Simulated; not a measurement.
Nudged elastic band run: CH₃AsO₂

The input (input.yaml):

```yaml
crystal:
  periodic: [false, false, false]
  atoms:
    - { symbol: O, position_ang: [-0.8961, 0.6627, -1.5439] }
    - { symbol: C, position_ang: [-0.8322, 0.6861, -0.3427] }
    - { symbol: As, position_ang: [0.885, 0.4052, 0.4494] }
    - { symbol: O, position_ang: [0.9616, -1.3808, 0.0626] }
    - { symbol: H, position_ang: [-1.6979, 0.8252, 0.2699] }
    - { symbol: H, position_ang: [0.2954, 0.1887, 1.878] }
    - { symbol: H, position_ang: [1.3455, -1.455, -0.819] }
basis:
  gaussian: { orbitals: def2-SVP }
hamiltonian:
  xc: pbe
neb:
  order_check: false
  images: 7
  f_tol: 0.05
  max_iterations: 60
  initial_path: idpp
  final_atoms:
    - { symbol: O, position_ang: [-0.8961, 0.6627, -1.5439] }
    - { symbol: C, position_ang: [-0.8322, 0.6861, -0.3427] }
    - { symbol: As, position_ang: [0.885, 0.4052, 0.4494] }
    - { symbol: O, position_ang: [0.9616, -1.3808, 0.0626] }
    - { symbol: H, position_ang: [-1.6979, 0.8252, 0.2699] }
    - { symbol: H, position_ang: [0.2954, 0.1887, 1.878] }
    - { symbol: H, position_ang: [0.60073, -1.84362, 0.8279] }
```

Launched with:

```bash
$ dft run input.yaml --threads 1 --pin off --max-ram 2048MiB --backend cpu --events-out ev --progress --plain --runs-dir out
```

Output, in part (warnings, iteration lines):

```
WARN: NEB end point (image 0): max|allowed force component| = 1.770e0 eV/Å (the criterion of neb.relax_end_points is 1.000e-2). That is over neb.f_tol: it is no minimum, so the barrier can be far off. Relax it first
WARN: NEB end point (image 8): max|allowed force component| = 1.826e0 eV/Å (the criterion of neb.relax_end_points is 1.000e-2). That is over neb.f_tol: it is no minimum, so the barrier can be far off. Relax it first
NEB iter   1: max|band force component| = 2.248e0 eV/Å  barrier→ = 0.3085 eV  barrier← = 0.1765 eV  Δτ_max = 0.1974 Å  (243 SCF iters)
NEB iter   2: max|band force component| = 1.178e0 eV/Å  barrier→ = 0.1320 eV  barrier← = 0.0000 eV  Δτ_max = 0.1929 Å  (246 SCF iters)
NEB iter   3: max|band force component| = 2.184e0 eV/Å  barrier→ = 0.1320 eV  barrier← = 0.0000 eV  Δτ_max = 0.1025 Å  (236 SCF iters)
NEB iter   4: max|band force component| = 1.282e0 eV/Å  barrier→ = 0.1320 eV  barrier← = 0.0000 eV  Δτ_max = 0.0996 Å  (212 SCF iters)
NEB iter   5: max|band force component| = 8.979e-1 eV/Å  barrier→ = 0.1320 eV  barrier← = 0.0000 eV  Δτ_max = 0.0999 Å  (207 SCF iters)
NEB iter   6: max|band force component| = 6.111e-1 eV/Å  barrier→ = 0.1320 eV  barrier← = 0.0000 eV  Δτ_max = 0.1000 Å  (206 SCF iters)
NEB iter   7: max|band force component| = 3.025e-1 eV/Å  barrier→ = -0.1574 eV  barrier← = -0.2894 eV  CI = image 7  Δτ_max = 0.1996 Å  (205 SCF iters)
NEB iter   8: max|band force component| = 7.126e-1 eV/Å  barrier→ = -0.1374 eV  barrier← = -0.2694 eV  CI = image 7  Δτ_max = 0.0988 Å  (220 SCF iters)
NEB iter   9: max|band force component| = 7.972e-1 eV/Å  barrier→ = -0.1131 eV  barrier← = -0.2451 eV  CI = image 7  Δτ_max = 0.1002 Å  (205 SCF iters)
NEB iter  10: max|band force component| = 8.318e-1 eV/Å  barrier→ = -0.0597 eV  barrier← = -0.1918 eV  CI = image 7  Δτ_max = 0.0993 Å  (205 SCF iters)
NEB iter  11: max|band force component| = 1.815e0 eV/Å  barrier→ = 0.0427 eV  barrier← = -0.0894 eV  CI = image 7  Δτ_max = 0.0497 Å  (210 SCF iters)
NEB iter  12: max|band force component| = 1.245e0 eV/Å  barrier→ = -0.0120 eV  barrier← = -0.1440 eV  CI = image 7  Δτ_max = 0.0990 Å  (201 SCF iters)
NEB iter  13: max|band force component| = 1.082e0 eV/Å  barrier→ = 0.0025 eV  barrier← = -0.1295 eV  CI = image 7  Δτ_max = 0.1683 Å  (205 SCF iters)
NEB iter  14: max|band force component| = 2.026e0 eV/Å  barrier→ = 0.0037 eV  barrier← = -0.1283 eV  CI = image 7  Δτ_max = 0.1721 Å  (205 SCF iters)
NEB iter  15: max|band force component| = 1.142e0 eV/Å  barrier→ = -0.0803 eV  barrier← = -0.2124 eV  CI = image 7  Δτ_max = 0.2000 Å  (206 SCF iters)
NEB iter  16: max|band force component| = 1.283e0 eV/Å  barrier→ = -0.0919 eV  barrier← = -0.2239 eV  CI = image 7  Δτ_max = 0.1964 Å  (224 SCF iters)
NEB iter  17: max|band force component| = 9.136e-1 eV/Å  barrier→ = -0.0596 eV  barrier← = -0.1917 eV  CI = image 7  Δτ_max = 0.2000 Å  (210 SCF iters)
NEB iter  18: max|band force component| = 1.867e0 eV/Å  barrier→ = -0.0329 eV  barrier← = -0.1649 eV  CI = image 7  Δτ_max = 0.1923 Å  (210 SCF iters)
NEB iter  19: max|band force component| = 1.227e0 eV/Å  barrier→ = -0.0825 eV  barrier← = -0.2146 eV  CI = image 7  Δτ_max = 0.2000 Å  (203 SCF iters)
NEB iter  20: max|band force component| = 8.621e-1 eV/Å  barrier→ = -0.1264 eV  barrier← = -0.2584 eV  CI = image 7  Δτ_max = 0.1947 Å  (207 SCF iters)
NEB iter  21: max|band force component| = 6.951e-1 eV/Å  barrier→ = -0.0682 eV  barrier← = -0.2003 eV  CI = image 7  Δτ_max = 0.1921 Å  (220 SCF iters)
NEB iter  22: max|band force component| = 1.110e0 eV/Å  barrier→ = 0.0124 eV  barrier← = -0.1196 eV  CI = image 7  Δτ_max = 0.1978 Å  (222 SCF iters)
NEB iter  23: max|band force component| = 1.106e0 eV/Å  barrier→ = -0.0672 eV  barrier← = -0.1993 eV  CI = image 7  Δτ_max = 0.1976 Å  (233 SCF iters)
NEB iter  24: max|band force component| = 6.317e-1 eV/Å  barrier→ = -0.0300 eV  barrier← = -0.1620 eV  CI = image 7  Δτ_max = 0.1998 Å  (215 SCF iters)
NEB iter  25: max|band force component| = 1.317e0 eV/Å  barrier→ = -0.0478 eV  barrier← = -0.1798 eV  CI = image 7  Δτ_max = 0.1976 Å  (226 SCF iters)
NEB iter  26: max|band force component| = 8.794e-1 eV/Å  barrier→ = -0.0323 eV  barrier← = -0.1643 eV  CI = image 7  Δτ_max = 0.0978 Å  (227 SCF iters)
NEB iter  27: max|band force component| = 1.264e0 eV/Å  barrier→ = -0.0253 eV  barrier← = -0.1573 eV  CI = image 7  Δτ_max = 0.1979 Å  (202 SCF iters)
NEB iter  28: max|band force component| = 1.269e0 eV/Å  barrier→ = 0.0191 eV  barrier← = -0.1129 eV  CI = image 7  Δτ_max = 0.0996 Å  (224 SCF iters)
NEB iter  29: max|band force component| = 8.838e-1 eV/Å  barrier→ = -0.0024 eV  barrier← = -0.1345 eV  CI = image 7  Δτ_max = 0.1046 Å  (215 SCF iters)
NEB iter  30: max|band force component| = 1.743e0 eV/Å  barrier→ = 0.0255 eV  barrier← = -0.1065 eV  CI = image 7  Δτ_max = 0.1681 Å  (200 SCF iters)
NEB iter  31: max|band force component| = 1.086e0 eV/Å  barrier→ = -0.0364 eV  barrier← = -0.1685 eV  CI = image 7  Δτ_max = 0.1983 Å  (196 SCF iters)
NEB iter  32: max|band force component| = 6.893e-1 eV/Å  barrier→ = -0.1193 eV  barrier← = -0.2513 eV  CI = image 7  Δτ_max = 0.0695 Å  (211 SCF iters)
NEB iter  33: max|band force component| = 1.277e0 eV/Å  barrier→ = -0.0401 eV  barrier← = -0.1722 eV  CI = image 7  Δτ_max = 0.1913 Å  (205 SCF iters)
NEB iter  34: max|band force component| = 1.175e0 eV/Å  barrier→ = -0.0016 eV  barrier← = -0.1337 eV  CI = image 7  Δτ_max = 0.1993 Å  (220 SCF iters)
NEB iter  35: max|band force component| = 8.558e-1 eV/Å  barrier→ = -0.0603 eV  barrier← = -0.1923 eV  CI = image 7  Δτ_max = 0.1531 Å  (226 SCF iters)
NEB iter  36: max|band force component| = 1.291e0 eV/Å  barrier→ = 0.0563 eV  barrier← = -0.0757 eV  CI = image 7  Δτ_max = 0.0773 Å  (212 SCF iters)
NEB iter  37: max|band force component| = 9.717e-1 eV/Å  barrier→ = -0.0191 eV  barrier← = -0.1512 eV  CI = image 7  Δτ_max = 0.1544 Å  (207 SCF iters)
NEB iter  38: max|band force component| = 1.134e0 eV/Å  barrier→ = 0.0292 eV  barrier← = -0.1028 eV  CI = image 7  Δτ_max = 0.0777 Å  (212 SCF iters)
NEB iter  39: max|band force component| = 8.818e-1 eV/Å  barrier→ = -0.0074 eV  barrier← = -0.1395 eV  CI = image 7  Δτ_max = 0.1529 Å  (203 SCF iters)
NEB iter  40: max|band force component| = 1.604e0 eV/Å  barrier→ = 0.0417 eV  barrier← = -0.0903 eV  CI = image 7  Δτ_max = 0.1529 Å  (217 SCF iters)
NEB iter  41: max|band force component| = 1.241e0 eV/Å  barrier→ = 0.0235 eV  barrier← = -0.1086 eV  CI = image 7  Δτ_max = 0.1996 Å  (216 SCF iters)
NEB iter  42: max|band force component| = 1.241e0 eV/Å  barrier→ = -0.0301 eV  barrier← = -0.1622 eV  CI = image 7  Δτ_max = 0.1224 Å  (233 SCF iters)
NEB iter  43: max|band force component| = 1.075e0 eV/Å  barrier→ = 0.0273 eV  barrier← = -0.1047 eV  CI = image 7  Δτ_max = 0.1993 Å  (210 SCF iters)
NEB iter  44: max|band force component| = 1.604e0 eV/Å  barrier→ = -0.0067 eV  barrier← = -0.1387 eV  CI = image 7  Δτ_max = 0.1962 Å  (227 SCF iters)
NEB iter  45: max|band force component| = 1.164e0 eV/Å  barrier→ = -0.0094 eV  barrier← = -0.1414 eV  CI = image 7  Δτ_max = 0.1933 Å  (221 SCF iters)
NEB iter  46: max|band force component| = 1.606e0 eV/Å  barrier→ = 0.0555 eV  barrier← = -0.0765 eV  CI = image 7  Δτ_max = 0.0967 Å  (213 SCF iters)
NEB iter  47: max|band force component| = 9.749e-1 eV/Å  barrier→ = -0.0608 eV  barrier← = -0.1928 eV  CI = image 7  Δτ_max = 0.1843 Å  (204 SCF iters)
NEB iter  48: max|band force component| = 1.182e0 eV/Å  barrier→ = 0.0047 eV  barrier← = -0.1273 eV  CI = image 7  Δτ_max = 0.0943 Å  (216 SCF iters)
NEB iter  49: max|band force component| = 9.989e-1 eV/Å  barrier→ = -0.0199 eV  barrier← = -0.1519 eV  CI = image 7  Δτ_max = 0.1340 Å  (209 SCF iters)
NEB iter  50: max|band force component| = 1.306e0 eV/Å  barrier→ = 0.0297 eV  barrier← = -0.1023 eV  CI = image 7  Δτ_max = 0.1868 Å  (196 SCF iters)
NEB iter  51: max|band force component| = 9.843e-1 eV/Å  barrier→ = -0.0446 eV  barrier← = -0.1767 eV  CI = image 7  Δτ_max = 0.1985 Å  (200 SCF iters)
NEB iter  52: max|band force component| = 1.211e0 eV/Å  barrier→ = -0.0130 eV  barrier← = -0.1451 eV  CI = image 7  Δτ_max = 0.1993 Å  (210 SCF iters)
NEB iter  53: max|band force component| = 9.794e-1 eV/Å  barrier→ = -0.0493 eV  barrier← = -0.1813 eV  CI = image 7  Δτ_max = 0.1988 Å  (210 SCF iters)
NEB iter  54: max|band force component| = 1.163e0 eV/Å  barrier→ = -0.0546 eV  barrier← = -0.1867 eV  CI = image 7  Δτ_max = 0.1749 Å  (220 SCF iters)
NEB iter  55: max|band force component| = 1.137e0 eV/Å  barrier→ = 0.0138 eV  barrier← = -0.1183 eV  CI = image 7  Δτ_max = 0.0918 Å  (227 SCF iters)
NEB iter  56: max|band force component| = 1.662e0 eV/Å  barrier→ = 0.0747 eV  barrier← = -0.0573 eV  CI = image 7  Δτ_max = 0.1961 Å  (201 SCF iters)
NEB iter  57: max|band force component| = 1.298e0 eV/Å  barrier→ = 0.0059 eV  barrier← = -0.1261 eV  CI = image 7  Δτ_max = 0.1979 Å  (211 SCF iters)
NEB iter  58: max|band force component| = 1.160e0 eV/Å  barrier→ = -0.0390 eV  barrier← = -0.1711 eV  CI = image 7  Δτ_max = 0.1971 Å  (211 SCF iters)
NEB iter  59: max|band force component| = 1.076e0 eV/Å  barrier→ = -0.0100 eV  barrier← = -0.1420 eV  CI = image 7  Δτ_max = 0.1985 Å  (211 SCF iters)
NEB iter  60: max|band force component| = 1.037e0 eV/Å  barrier→ = -0.0541 eV  barrier← = -0.1862 eV  CI = image 7  Δτ_max = 0.1974 Å  (210 SCF iters)
Error: NEB band did not converge after 60 iterations: max|band force component| = 1.04e0 eV/Å (threshold 5.0e-2); raise `neb.max_iterations` in a new run, which can start from the last band evaluated (`neb.initial_path`, with `crystal.atoms` and `neb.final_atoms` set to its first and last images), …
```

The run ended unconverged. The band didn't meet its force threshold, so its energies are provisional: the largest band force was still 1.04 eV/Å, and over the last iterations the top stayed at 0.13 eV. The end points aren't both relaxed to the band's threshold either. Inner images lie below an end point, which means an intermediate or an end that isn't the lowest structure nearby.

Final band (atoms are numbered from 1 in the order of the input):

```
image  path coordinate (Å)  energy (kcal/mol)  dihedral C2–As3–O4–H7 (°)
    0                 0.00                0.0                         88
    1                 0.68               -6.3                         98
    2                 1.36               -7.1                        123
    3                 2.04               -6.9                         74
    4                 2.72               -9.7                         21
    5                 3.40               -8.6                        -26
    6                 4.08               -5.6                        -51
    7                 4.76               -1.2                        -74
    8                 5.02                3.0                        -92
```

The run took 11 min on 1 thread of Intel(R) Xeon(R) Platinum 8488C (Sapphire Rapids), with other jobs on the host, peak memory 0.27 GiB.
